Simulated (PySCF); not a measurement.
System: NH₄, net charge 0, doublet state. 
Structure (B3LYP-D3(BJ)/def2-TZVP (unnamed code) minimum search):
SMILES: N.[H]
```xyz
5

N      0.1718     0.2172     0.1794
H     -0.2917    -0.4540     0.7796
H     -0.5334     0.6893    -0.3733
H      0.7830    -0.2884    -0.4502
H     -1.1605    -1.4673    -1.2118
```
Charge 0, spin multiplicity 2.

Dispersion corrections to the total energy (kcal/mol) from the dftd3 and dftd4 libraries through PySCF: D3(BJ) without and D4 with the three-body term, each with the damping fitted for the functional named.

| functional | D3(BJ) | D4 |
|---|---|---|
| B2GP-PLYP | [?] | -0.22 |
| BLYP | -1.64 | -1.28 |
| HF | [?] | -2.36 |
| PBE | -0.83 | -0.55 |
| PBE0 | -0.65 | -0.45 |
| CAM-B3LYP | -0.51 | [?] |
| B2PLYP | -0.54 | -0.38 |

Problem. What belongs in the gaps?

Solution. 
- B2GP-PLYP, D3(BJ): -0.32
- HF, D3(BJ): -7.51
- CAM-B3LYP, D4: -0.43
